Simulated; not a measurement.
GeH2Me(NHMe) (C2H9GeN), 13 atoms. Hardware: 2 threads of Intel Xeon Platinum 8259CL on a shared host.

Correlated methods freeze 12 core orbitals; core or outer-core shells of Ge are correlated, in sets that lack core-valence functions.

**Question.** How many basis functions does each of these runs have, and roughly what does it cost? LC-ωPBE/def2-TZVP, charge 0 singlet, energy, from earlier orbitals; PBE-D4/def2-SVP, charge 0 singlet, energy, from earlier orbitals; HF/STO-3G, charge 0 singlet, energy; r2SCAN-D4/def2-TZVP, charge 0 singlet, energy, from earlier orbitals; ωB97M-V/def2-TZVP, charge 0 singlet, energy, from earlier orbitals; PBE0-D4/def2-SVP, charge 0 singlet, energy with a search over starts; PBE-D4/def2-SVP, charge 0 singlet, relaxation, 8 steps; CCSD(T)/def2-SVP, charge 0 singlet, energy, from earlier orbitals; PBE-D4/def2-TZVP, charge 0 singlet, energy and forces, from earlier orbitals; MP2/def2-TZVP, charge 0 singlet, energy, from earlier orbitals; PBE0-D4/def2-TZVP, charge 0 singlet, energy, from earlier orbitals; PBE0-D4/def2-SVP, charge 0 singlet, energy, from earlier orbitals.

**Answer.** Other jobs shared the machine, so times can vary by a factor of up to 3. A dash marks memory too small to be measured apart from the calling script's.

```
                                                                         run  functions  fitting or Cholesky vectors  wall time  peak host memory (GiB)
                                         HF/STO-3G, charge 0 singlet, energy         42                          520     0.35 s                       –
            PBE-D4/def2-SVP, charge 0 singlet, energy, from earlier orbitals        119                         1361      1.6 s                       –
           PBE0-D4/def2-SVP, charge 0 singlet, energy, from earlier orbitals        119                         1400      2.3 s                       –
        PBE0-D4/def2-SVP, charge 0 singlet, energy with a search over starts        119                         1400      3.8 s                       –
PBE-D4/def2-TZVP, charge 0 singlet, energy and forces, from earlier orbitals        195                         1269      3.8 s                       –
          LC-ωPBE/def2-TZVP, charge 0 singlet, energy, from earlier orbitals        195                         1269        4 s                       –
              MP2/def2-TZVP, charge 0 singlet, energy, from earlier orbitals        195                         1370      4.2 s                       –
          PBE0-D4/def2-TZVP, charge 0 singlet, energy, from earlier orbitals        195                         1312      4.4 s                       –
        r2SCAN-D4/def2-TZVP, charge 0 singlet, energy, from earlier orbitals        195                         1269      5.5 s                       –
          ωB97M-V/def2-TZVP, charge 0 singlet, energy, from earlier orbitals        195                         1297       12 s                    0.61
           CCSD(T)/def2-SVP, charge 0 singlet, energy, from earlier orbitals        119                         1221       15 s                    0.69
                      PBE-D4/def2-SVP, charge 0 singlet, relaxation, 8 steps        119                         1361       21 s                       –
```
